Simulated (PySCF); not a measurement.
BH2F, SMILES BF.

The structure is a stationary point at PBE0-D3(BJ)/def2-TZVPD.

Lowest vertical singlet excitation by several levels in PySCF, with rough processor times relative to the cheapest run on one machine. Each run also gave further roots (ADC and EOM-CCSD ionised and attached states too); roots are paired by order and the bases differ. EOM-CCSD serves as a yardstick, not as the true value; all levels that ended soundly for this molecule are listed, with differences from unrounded values.

```
level                   relative cost  S1 (eV)  S1 minus EOM-CCSD (eV)
----------------------  -------------  -------  ----------------------
ADC(2)/aug-cc-pVDZ                  1     6.35                   -0.01
TDDFT-B3LYP/def2-TZVPD              1     6.02                   -0.33
TDDFT-ωB97X/def2-TZVPD              2     6.20                   -0.16
EOM-CCSD/aug-cc-pVDZ                2     6.36                    0.00
```

Task: Which is the cheapest level here that lands within 0.2 eV of EOM-CCSD?

Result: ADC(2)/aug-cc-pVDZ, at about 40 % of the cost of EOM-CCSD.
